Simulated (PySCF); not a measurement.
Computed vibrations of Dy(NC)2

Dy(NC)2 (singlet in the valence; each metal's 4f electrons, 10 of them, lie in its core potential, out of spins and levels). PySCF 2.14.0, RKS PBE0, Dy lcecp-0-SVP with ECP56, N def2-SVP, C def2-SVP; non-relativistic Hamiltonian with scalar-relativistic core potentials where named; density fitting; no spin-orbit coupling. Central differences of gradients.

```xyz
5

Dy    0.0000    0.0000   -0.0653
N     2.2989    0.0000    0.7201
C     2.6846    0.0000   -0.3941
N    -2.2989    0.0000    0.7201
C    -2.6846    0.0000   -0.3941
```

Run from Python with OMP_NUM_THREADS=2. Where DIIS fails, smearing, a level shift and second-order steps follow.
It took 33 s on 2 threads of Arm Neoverse V1, with other jobs on the host.

Question: What are the harmonic wavenumbers and infrared intensities?

Answer: Modes are labelled in C2v; negative numbers are unstable modes, those under 60 cm⁻¹ near the noise; a finer grid moves soft modes by up to 10 cm⁻¹.
```csv
cm⁻¹,km/mol,symmetry
-28,–,a2
36,44.4,b1
44,40.9,a1
133,0.1,a1
147,16.0,b2
333,1.2,a1
346,149.4,b2
2164,35.4,b2
2166,47.9,a1
```

Question: Is this a minimum?

Answer: Probably not: 1 unstable, though so soft as to be near the noise; the lowest moves the atoms so:
```
Dy   0.00  0.00  0.00
N    0.00  0.50  0.00
C    0.00 -0.50  0.00
N    0.00 -0.50  0.00
C    0.00  0.50  0.00
```

An lcecp potential fixes the number of 4f electrons, so in runs with it no electron can move into or out of that shell; real Dy(II) is rare or takes another configuration.
